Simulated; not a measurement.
Results of a calculation; reference values are marked as such.
Coulomb parameter of the 5f shell of the einsteinium ion Es3+ in the model configuration [Rn] 5f8.5 7s1.5, as a second difference U = [E(n + 0.5) + E(n - 0.5) - 2 E(n)] / (0.5)^2 with all orbitals relaxed. "Bare": the charge of the atom changes with n. "Screened": the 7s shell takes up the change at fixed total charge, which measures U(5f,5f) + U(7s,7s) - 2 U(5f,7s). Code: a radial shooting solver on a logarithmic mesh with Libxc functionals. Model: scalar-relativistic Kohn-Sham, PBEsol, spin-unpolarised, spherical densities, finite nucleus; Fermi nuclear charge, rms radius 5.85 fm (estimated from 0.836 A^(1/3) + 0.57 fm). Estimate both.

Answer. U(bare) = 16.528 eV, U(screened by 7s) = 5.042 eV, against the Slater integral F0(5f,5f) = 23.741 eV with frozen orbitals.

Timing: 5 timed runs behind this took 0.24 to 0.25 s of wall time each (median 0.25 s), on one thread (processor not recorded).
